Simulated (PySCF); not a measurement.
**Structure elucidation problem**

An unknown has the formula C$_{5}$H$_{14}$OSi$_{2}$. Its calculated NMR data are:

$^{1}$H NMR (400 MHz, computed): δ 5.00 (m, 2H), 4.87 (m, 2H), 4.44 (m, 1H), 2.85 (sept, 1H), 1.09 (d, 6H), 0.64 (m, 1H), 0.42 (m, 1H).

$^{13}$C{$^{1}$H} NMR (computed): δ 78.6 (CH), 70.7 (CH), 23.4 (CH3), -11.1 (CH2).

No solvent, rapidly exchanging positions averaged, no relativistic terms, single conformer. GIAO PBE0/pcSseg-1 shieldings; structure optimised with GFN2-xTB; PySCF 2.14.0 with density-fitted response routines.

Scale: $^{1}$H (31.72 ppm) and $^{13}$C (186.93 ppm) vs TMS (reference shieldings calculated alike).

Choose the structure that fits.
A. C=CC[Si](C)(C)O[SiH3]
B. CC(C)OC1[SiH2]C[SiH2]1
C. [SiH3]C[SiH]1CCOCC1

Results:

B. 

- Rings plus π bonds: 1 (1 ring in the answer).
- 4 carbon signals for 5 carbons: some carbons are equivalent by symmetry or fast rotation.
- Carbon types of the structure: 2 × CH, 1 × CH2, 2 × CH3, leaving 4 H on heteroatoms.
- δC 78.6: sp3 CH bonded to O; the inductive effect lowers its shielding.
- δC 70.7: sp3 CH bonded to O and 2 Si; the inductive effect lowers its shielding.
- δC -11.1: sp3 CH2 bonded to 2 Si; an electropositive neighbour leaves it electron-rich and shielded.
- δH 4.44: hydrogen on an sp3 CH bonded to O and 2 Si; its carbon carries O, which withdraws density.
- δH 0.64, 0.42: hydrogen on an sp3 CH2 bonded to 2 Si; an electropositive neighbour shields it, as in TMS itself.

The others: [SiH3]C[SiH]1CCOCC1 would give 3 carbon signals, not 4; C=CC[Si](C)(C)O[SiH3] would give 6 signals for carbon-bound and other non-exchanging H, not 7.

Shifts are as computed. Against solution values, carbons near 30 ppm lie about +3 ppm off and those near 130 ppm about +5 ppm. Of 1211 compounds with measured shifts, 218 miss one by over three times the rms of a fit or turn the order of signals round; such compounds aren't used in these exercises. No couplings were computed; multiplicities are counted from neighbouring protons, with m where these are inequivalent, close in shift, in a saturated or five-membered ring or joined by F or P, and br s for small geminal =CH2 splittings.

Time and hardware: 3 timed runs behind this (PBE0/pcSseg-1 NMR shielding; inputs of 22 atoms) took 69 to 92 s of wall time each, on one thread of Arm Neoverse N1 (where recorded). Some hosts were shared with other jobs.
